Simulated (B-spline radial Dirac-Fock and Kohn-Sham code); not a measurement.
System: Fm⁴⁺, 1s2 2s2 2p6 3s2 3p6 3d10 4s2 4p6 4d10 4f14 5s2 5p6 5d10 5f10 6s2 6p6. The computed values come from a radial finite-basis atomic code: independent-particle photoionisation in a Dirac-Hartree-Slater potential with a Latter tail, all multipoles, thresholds from Dirac-Fock ΔSCF.

Q: Which of the sources Mg Kα (1253.6 eV), Al Kα (taken as 1486.9 eV), Ag Lα (2984.4 eV), Mo Kα (17479.3 eV) can ionise the 4f5/2 level, and how does the cross section change among them?

A: The computed threshold is 648.6 eV, so all of them can. Cross sections: Mg Kα 689 kb, Al Kα 460 kb, Ag Lα 63.1 kb, Mo Kα 0.0918 kb. From the first to the last it falls by a factor of 7500.
